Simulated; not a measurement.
Polarisabilities and homonuclear dispersion coefficients (atomic units). Method: scalar-relativistic Kohn-Sham, LB94 model potential, spin-polarised, spherical densities, finite nucleus; open shells are filled with parallel spins first (spin-orbit coupling, left out, can overturn this in heavy ions); Fermi nuclear charge, rms radius of each element as measured or else 0.836 A^(1/3) + 0.57 fm; computed with a radial shooting solver on a logarithmic mesh with Libxc functionals. Response by self-consistent Sternheimer equations with the Hartree and adiabatic LDA kernel, the relativistic mass of each level held fixed and spin-orbit coupling left out. For heavy and open-shell atoms this level of theory can miss by tens of per cent. "Uncoupled" leaves out the induced potential. Quadrupole and octupole values are given only where no p, d or f shell is open.

species,configuration,alpha1 (bohr^3),"alpha1, uncoupled",alpha2 (bohr^5),alpha3 (bohr^7),C6,C8,recommended alpha1
Pd+,[Kr] 4d9,10.63,16.82,-,-,64.88,-,-
As+,[Ar] 3d10 4s2 4p2,15.55,23.63,-,-,91.30,-,-
Lu+,[Xe] 4f14 6s2,47.58,83.09,1018,5760,435.7,23570,-
Ru,[Kr] 4d7 5s1,44.43,75.66,-,-,383.1,-,72 +/- 10
At3+,[Hg] 6p2,10.70,17.70,-,-,73.33,-,-
Tb,[Xe] 4f9 6s2,119.4,214.0,-,-,1602,-,170 +/- 20
Ir,[Xe] 4f14 5d7 6s2,37.62,77.11,-,-,386.2,-,54 +/- 7
F2+,[He] 2s2 2p3,1.235,1.605,-,-,1.552,-,-

Recommended values: Schwerdtfeger and Nagle, table of static dipole polarisabilities (2023 update), measured or computed.

Time and hardware: 8 timed runs behind this took 0.45 to 3.5 s of wall time each (median 2.7 s), on one thread (processor not recorded).
